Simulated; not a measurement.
nido-2,3-C2B4H8 (F for H, site a on B) (C₂H₇B₄F), 14 atoms. Hardware: 4 threads of Arm Neoverse V1 on a shared host.

Correlated methods freeze 7 core orbitals.

Q: How many basis functions does each of these runs have, and roughly what does it cost? LC-ωPBE/def2-TZVP, charge 0 singlet, energy, from earlier orbitals; PBE0-D4/def2-SVP, charge 0 singlet, energy, from earlier orbitals; HSE06-D4/def2-TZVP, charge 0 singlet, energy, from earlier orbitals; B3LYP-D4/def2-SVP, charge 0 singlet, relaxation, 6 steps; r2SCAN-D4/def2-TZVP, charge 0 singlet, energy, from earlier orbitals; PBE-D4/def2-SVP, charge 0 singlet, energy, from earlier orbitals; MP2/def2-TZVP, charge 0 singlet, energy, from earlier orbitals; PBE0-D4/def2-TZVP, charge 0 singlet, energy, from earlier orbitals; PBE-D4/def2-TZVP, charge 0 singlet, energy and forces, from earlier orbitals; CCSD(T)/def2-SVP, charge 0 singlet, energy, from earlier orbitals; CAM-B3LYP-D4/def2-TZVP, charge 0 singlet, energy, from earlier orbitals.

A: Other jobs shared the machine, so times can vary by a factor of up to 3. A dash marks memory too small to be measured apart from the calling script's.

```json
{"run": "PBE-D4/def2-SVP, charge 0 singlet, energy, from earlier orbitals", "functions": "133", "fitting or Cholesky vectors": "1486", "wall time": "1.3 s", "peak host memory (GiB)": "–"}
{"run": "PBE0-D4/def2-SVP, charge 0 singlet, energy, from earlier orbitals", "functions": "133", "fitting or Cholesky vectors": "1486", "wall time": "1.6 s", "peak host memory (GiB)": "–"}
{"run": "LC-ωPBE/def2-TZVP, charge 0 singlet, energy, from earlier orbitals", "functions": "259", "fitting or Cholesky vectors": "1500", "wall time": "3.2 s", "peak host memory (GiB)": "0.55"}
{"run": "PBE-D4/def2-TZVP, charge 0 singlet, energy and forces, from earlier orbitals", "functions": "259", "fitting or Cholesky vectors": "1500", "wall time": "3.4 s", "peak host memory (GiB)": "–"}
{"run": "HSE06-D4/def2-TZVP, charge 0 singlet, energy, from earlier orbitals", "functions": "259", "fitting or Cholesky vectors": "1500", "wall time": "3.7 s", "peak host memory (GiB)": "0.7"}
{"run": "MP2/def2-TZVP, charge 0 singlet, energy, from earlier orbitals", "functions": "259", "fitting or Cholesky vectors": "1715", "wall time": "3.8 s", "peak host memory (GiB)": "0.73"}
{"run": "PBE0-D4/def2-TZVP, charge 0 singlet, energy, from earlier orbitals", "functions": "259", "fitting or Cholesky vectors": "1500", "wall time": "4 s", "peak host memory (GiB)": "0.67"}
{"run": "CAM-B3LYP-D4/def2-TZVP, charge 0 singlet, energy, from earlier orbitals", "functions": "259", "fitting or Cholesky vectors": "1500", "wall time": "4 s", "peak host memory (GiB)": "0.8"}
{"run": "r2SCAN-D4/def2-TZVP, charge 0 singlet, energy, from earlier orbitals", "functions": "259", "fitting or Cholesky vectors": "1500", "wall time": "5.5 s", "peak host memory (GiB)": "–"}
{"run": "B3LYP-D4/def2-SVP, charge 0 singlet, relaxation, 6 steps", "functions": "133", "fitting or Cholesky vectors": "1503", "wall time": "13 s", "peak host memory (GiB)": "–"}
{"run": "CCSD(T)/def2-SVP, charge 0 singlet, energy, from earlier orbitals", "functions": "133", "fitting or Cholesky vectors": "1353", "wall time": "16 s", "peak host memory (GiB)": "0.96"}
```
